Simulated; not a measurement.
The gradient vanishes at this geometry of Ta(O)F3 (point group C3v).

```xyz
5

Ta    -0.0057    -0.0030     0.0069
O      1.0391     0.5340    -1.2598
F      1.0555    -0.9413     1.2482
F     -1.3062    -1.1187    -0.7749
F     -0.7826     1.5290     0.7795
```
Charge 0, spin multiplicity 1.

**Question.** Minimum or saddle, according to PBE/def2-TZVP with def2 ECPs, unrestricted as run?

**Answer.** Minimum. Vibrational wavenumbers (cm⁻¹): 166, 166, 189, 257, 257, 666, 666, 669, 981. No other multiplicity that converged ends lower. At this point <S²> = 0.00. Spin–orbit coupling is left out, which matters for heavy atoms.
